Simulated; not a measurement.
The numbers below are computed, except where a source is named.
All-electron atom: Si2+ in [Ne] 3s2 (the NIST ground configuration).

Level of theory: non-relativistic Kohn-Sham, PBEsol, spin-unpolarised, spherical densities, point nucleus (a radial shooting solver on a logarithmic mesh with Libxc functionals).

Energy parts (eV):
| part | energy |
|---|---|
| total | -7831.339 |
| kinetic | 7819.067 |
| electron-nucleus | -18435.720 |
| Hartree | 3316.868 |
| exchange-correlation | -531.554 |

Orbitals (lengths in bohr, moments of r in powers of bohr; <r^-3> diverges for s and p1/2):
1s: occ. 2; eigenvalue (eV) -1799.495; <r^4> 0.0007308
2s: occ. 2; eigenvalue (eV) -159.7625; <r^4> 0.2783
2p: occ. 6; eigenvalue (eV) -116.7925; <r^4> 0.2940; <r^-3> 47.98
3s: occ. 2; eigenvalue (eV) -28.4307; <r^4> 30.33
3p: occ. 0; eigenvalue (eV) -20.4862; <r^4> 54.25; <r^-3> 3.883
3d: occ. 0; eigenvalue (eV) -10.6508; <r^4> 198.6; <r^-3> 0.1515

The highest occupied level is 3s at -28.431 eV. The electron density at the nucleus is 1766 e/bohr^3. Virial ratio -V/T = 2.00157. The density falls to 0.001 e/bohr^3 at r = 3.43 bohr.

Cost: the run behind this took 0.08 s (wall time) on one thread (processor not recorded).
